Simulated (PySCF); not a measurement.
Changes within a family of molecules, several properties at once.

PySCF, B3LYP/def2-SVPD, density fitting, gas phase; each molecule at its own PBE0-D3(BJ)/def2-SVP geometry, one conformer. Singlet excitations by full TDDFT with frozen cores, triplets by Tamm–Dancoff TDDFT and ionisation energies by ΔSCF, from the lowest of the holes tried. 

Torsions of the conformers computed, which needn't be the lowest (atom-mapped SMILES):
- `[O:1]=[CH:2][SiH:3]1[CH2:4][SiH2:5][CH2:6]1`: O1–C2–Si3–C4 123°
- `[F:1][C:2]([F:3])([F:4])[SiH:5]1[CH2:6][SiH2:7][CH2:8]1`: F1–C2–Si5–C6 -72°
- `[CH3:1][Si:2]([CH3:3])([CH3:4])[O:5][SiH:6]1[CH2:7][SiH2:8][CH2:9]1`: C1–Si2–O5–Si6 58°, Si2–O5–Si6–C7 -49°
- `[CH3:1]/[N:2]=[CH:3]/[SiH:4]1[CH2:5][SiH2:6][CH2:7]1`: N2–C3–Si4–C5 8°
- `[cH:1]1[cH:2][cH:3][c:4]([SiH:5]2[CH2:6][SiH2:7][CH2:8]2)[n:9][cH:10]1`: C3–C4–Si5–C6 -13°
- `[CH3:1][B:2]([CH3:3])[SiH:4]1[CH2:5][SiH2:6][CH2:7]1`: C1–B2–Si4–C5 64°
- `[F:1][B:2]([F:3])[SiH:4]1[CH2:5][SiH2:6][CH2:7]1`: F1–B2–Si4–C5 144°
- `[SiH3:1][S:2][SiH:3]1[CH2:4][SiH2:5][CH2:6]1`: Si1–S2–Si3–C4 54°
- `[N:1]#[C:2][CH2:3][SiH:4]1[CH2:5][SiH2:6][CH2:7]1`: C2–C3–Si4–C5 64°

The conformers of `C1CCC([SiH]2C[SiH2]C2)C1` aren't listed.

Reference: `O=C[SiH]1C[SiH2]C1`, with HOMO energy -6.70 eV, LUMO energy -1.90 eV, lowest singlet excitation 3.13 eV, lowest triplet excitation 2.48 eV, mean polarisability 91.0 au and vertical ionisation energy 8.91 eV.

Changes against it:

| molecule | Δ HOMO energy (eV) | Δ LUMO energy (eV) | Δ lowest singlet excitation (eV) | Δ lowest triplet excitation (eV) | Δ mean polarisability (au) | Δ vertical ionisation energy (eV) |
| --- | --- | --- | --- | --- | --- | --- |
| c1ccc([SiH]2C[SiH2]C2)nc1 | -0.24 | +0.54 | +1.22 | +1.28 | +47.4 | -0.20 |
| CB(C)[SiH]1C[SiH2]C1 | -0.12 | +0.38 | +1.07 | +1.08 | +26.1 | -0.26 |
| FB(F)[SiH]1C[SiH2]C1 | -0.92 | +0.44 | +2.07 | +2.17 | -1.5 | +0.71 |
| C1CCC([SiH]2C[SiH2]C2)C1 | -0.46 | +1.93 | +3.02 | +3.51 | +40.5 | +0.05 |
| [SiH3]S[SiH]1C[SiH2]C1 | -0.35 | +1.34 | +2.38 | +2.77 | +32.1 | +0.11 |
| N#CC[SiH]1C[SiH2]C1 | -1.19 | +1.51 | +3.28 | +3.66 | +10.7 | +0.87 |

Rows whose labels were lost:

```tsv
row	Δ HOMO energy (eV)	Δ LUMO energy (eV)	Δ lowest singlet excitation (eV)	Δ lowest triplet excitation (eV)	Δ mean polarisability (au)	Δ vertical ionisation energy (eV)
P	-0.61	+2.00	+3.25	+3.72	+45.8	+0.14
Q	-0.14	+0.75	+1.16	+1.06	+20.0	-0.15
R	-1.26	+1.44	+3.26	+3.71	-2.2	+1.05
```

**Question.** Which row belongs to which of `FC(F)(F)[SiH]1C[SiH2]C1`, `C[Si](C)(C)O[SiH]1C[SiH2]C1` and `C/N=C/[SiH]1C[SiH2]C1`?

**Answer.** P = `C[Si](C)(C)O[SiH]1C[SiH2]C1`, Q = `C/N=C/[SiH]1C[SiH2]C1` and R = `FC(F)(F)[SiH]1C[SiH2]C1`. P and Q are told apart most clearly by the lowest triplet excitation (+3.72 against +1.06 eV); P and R are told apart most clearly by the mean polarisability (+45.8 against -2.2 au); Q and R are told apart most clearly by the lowest triplet excitation (+1.06 against +3.71 eV); P comes close to the labelled row of `C1CCC([SiH]2C[SiH2]C2)C1` in every column; Q comes close to the labelled row of `CB(C)[SiH]1C[SiH2]C1` in every column; R comes close to the labelled row of `N#CC[SiH]1C[SiH2]C1` in every column.

**Question.** Fit a straight line for the change of the lowest singlet excitation against that of the lowest triplet excitation over the labelled rows, and test it on P, Q and R.

**Answer.** Over the 6 labelled rows the slope is 0.826 eV/eV, the intercept +0.18 eV, r = 1.00 and the standard error 0.082 eV. P: predicted +3.25, computed +3.25 eV; Q: predicted +1.06, computed +1.16 eV; R: predicted +3.25, computed +3.26 eV. The mean miss is 0.04 eV, against 1.1 eV for guessing the labelled rows' mean: the line carries over to these rows.

Timing: 10 timed runs behind this (TDDFT B3LYP/def2-SVPD; inputs of 14 to 25 atoms) took 2.5 to 20 min of wall time each (median 5.8 min), on one thread of various Arm Neoverse and Intel Xeon processors. The hosts were shared with other jobs, which can slow a run.
